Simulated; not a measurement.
Results of a calculation; reference values are marked as such.
Task: Th4+, 86 electrons, occupied as [Xe] 4f14 5d8 6s2 6p6 5f2 (not the ground configuration). Level of theory: scalar-relativistic Kohn-Sham, AM05, spin-polarised, spherical densities, finite nucleus; open shells are filled with parallel spins first (spin-orbit coupling, left out, can overturn this in heavy ions); Fermi nuclear charge, rms radius 5.7848 fm (a radial shooting solver on a logarithmic mesh with Libxc functionals). Some entries of the table are withheld. Estimate them.

orbital,occ.,eigenvalue (hartree),r(max) (bohr),<r^2> (bohr^2)
1s up,1,-4037.999,0.008459,0.0002789
1s down,1,-4037.999,0.008459,0.0002789
2s up,1,-750.3374,0.04999,0.004178
2s down,1,-750.3232,0.04999,0.004178
2p up,3,-628.8617,0.04244,0.003691
2p down,3,-628.8494,0.04244,0.003691
3s up,1,-189.2783,0.1413,0.02676
3s down,1,-189.2638,0.1413,0.02676
3p up,3,-155.3427,0.1435,0.02845
3p down,3,-155.3274,0.1435,0.02844
3d up,5,-124.7689,0.1171,0.02364
3d down,5,-124.7520,0.1171,0.02364
4s up,1,-48.76741,0.3151,0.1243
4s down,1,-48.74871,0.3151,0.1243
4p up,3,-37.66022,0.3357,0.1444
4p down,3,-37.64224,0.3357,0.1443
4d up,5,-26.10893,0.3390,0.1581
4d down,5,-26.08833,0.3391,0.1580
4f up,7,-13.72925,0.2958,0.1607
4f down,7,-13.70474,0.2958,0.1603
5s up,1,-11.96578,0.6588,0.5396
5s down,1,-11.87847,0.6578,0.5375
5p up,3,-8.54662,0.7305,0.6821
5p down,3,-8.44414,0.7291,0.6799
5d up,5,-4.84141,0.8286,0.9490
5d down,3,-4.73007,0.8267,0.9507
6s up,1,-3.00858,1.385,2.455
6s down,1,-2.93941,1.393,2.499
6p up,3,-2.10827,1.622,3.465
6p down,3,-2.06169,1.635,3.542
5f up,2,-1.49117,1.087,2.171
5f down,0,-1.40399,1.097,2.298
6d up,0,-1.19528,2.112,6.232
6d down,0,-1.17250,2.136,6.404
7s up,0,(1),2.936,10.60
7s down,0,(2),2.968,10.82
7p up,0,-0.83696,3.534,15.21

Result: 
(1) 7s up eigenvalue (hartree): -1.08781
(2) 7s down eigenvalue (hartree): -1.07326

The run behind this took 0.34 s on one thread (processor not recorded).
